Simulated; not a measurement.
Stretching the Cd1–H2 bond in CdFH (SMILES [F][CdH]) (multiplicity 1 held, fragments rigid). Energies count from the point at 1.635 Å.
Geometry at that point (charge 0, multiplicity 1):
| atom | x (Å) | y (Å) | z (Å) |
|---|---|---|---|
| Cd | 0.0000 | 0.0000 | -0.2748 |
| H | 0.0000 | 0.0000 | -1.9099 |
| F | 0.0000 | 0.0000 | 1.6778 |

R- and RO- levels are restricted; in cc, def2 and unpolarised 6-31G sets they are followed outwards from rest. Active spaces are followed from a long bond inwards. Curves can end on different states.

Correlated levels freeze the cores.

Programs: an electronic-structure code (Gaussian basis) for Hartree–Fock, density functionals and correlated methods. Each number belongs to the level named beside it. In def2 rows elements past Kr take small-core potentials, without spin–orbit coupling.

R-PBE/def2-TZVPP gives 100.68 kcal/mol for the energy at R = 5.232 Å.

Question: Where do these levels fall relative to PBE: R-r2SCAN/def2-TZVPP, R-wB97X-V/def2-TZVPP, R-MP2/def2-TZVPP, R-CCSD(T)/def2-TZVPP, SC-NEVPT2 on CASSCF(2,2)/def2-TZVPP, FIC-MRCISD+Q on CASSCF(2,2)/def2-TZVPP.

Answer: R-r2SCAN/def2-TZVPP 9.17; R-wB97X-V/def2-TZVPP 40.02; R-MP2/def2-TZVPP 8.71; R-CCSD(T)/def2-TZVPP -39.41; SC-NEVPT2 on CASSCF(2,2)/def2-TZVPP -30.00; FIC-MRCISD+Q on CASSCF(2,2)/def2-TZVPP -27.20 kcal/mol. 3 of 6 lie above PBE; the widest gap is to R-wB97X-V/def2-TZVPP. At this stretch restricted CCSD(T) breaks down: its triples correction overshoots and takes it below both multireference levels, which is a failure of the method and not the bond's true energy.

Doubts at one or more of the structures used: a restricted determinant that unrestricted orbitals would lower (R-PBE/def2-TZVPP, R-r2SCAN/def2-TZVPP, R-wB97X-V/def2-TZVPP, R-MP2/def2-TZVPP, R-CCSD(T)/def2-TZVPP); other coupled-cluster roots lie near (R-CCSD(T)/def2-TZVPP); T1 above 0.05 (R-CCSD(T)/def2-TZVPP).

The program is a quantum-chemistry and plane-wave code.
